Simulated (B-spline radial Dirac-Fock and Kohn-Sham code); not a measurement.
## Conversion-electron coefficients: Fr, 308 keV

Z = 87 (francium), transition energy 308 keV. The computed values come from a radial B-spline solver: a Dirac-Hartree-Slater potential of the neutral atom with a Latter tail (no hole, which puts coefficients of high multipoles low close above an edge), finite nucleus with surface currents. Subshells that would emit electrons below 1 keV are left out.

```csv
subshell,electron energy (keV),E1,E4,M1,M3,M4
K,206.86,0.0261,0.454,0.491,3.88,9.52
L1,289.36,0.00341,0.282,0.0799,1.27,4.64
L2,290.09,0.000778,2.11,0.00924,0.273,1.30
L3,292.97,0.000547,0.587,0.000502,0.442,3.80
M1,303.35,0.000780,0.0830,0.0188,0.332,1.29
M2,303.67,0.000196,0.598,0.00244,0.0764,0.375
M3,304.34,0.000144,0.169,0.000136,0.131,1.18
M4,304.86,3.63e-06,0.0151,3.73e-06,0.00234,0.0277
M5,305.00,4.11e-06,0.00894,2.56e-06,0.000574,0.0206
N1,306.85,0.000207,0.0234,0.00503,0.0909,0.358
N2,307.02,5.14e-05,0.161,0.000647,0.0206,0.102
N3,307.19,3.77e-05,0.0451,3.56e-05,0.0352,0.320
N4,307.40,1.06e-06,0.00450,1.09e-06,0.000697,0.00833
N5,307.42,1.19e-06,0.00266,7.42e-07,0.000170,0.00618
N6,307.73,3.84e-09,2.23e-06,2.51e-09,4.03e-07,1.45e-05
N7,307.73,5.31e-09,2.34e-06,3.01e-09,5.51e-08,2.06e-06
total,,0.0324,4.61,0.610,6.60,23.1
```

Problem. For a pure M4 transition, what fraction of decays emits a photon?

Solution. 1/(1 + α) = 0.0414 with the total α = 23.1; the total includes the outer subshells that are not listed.
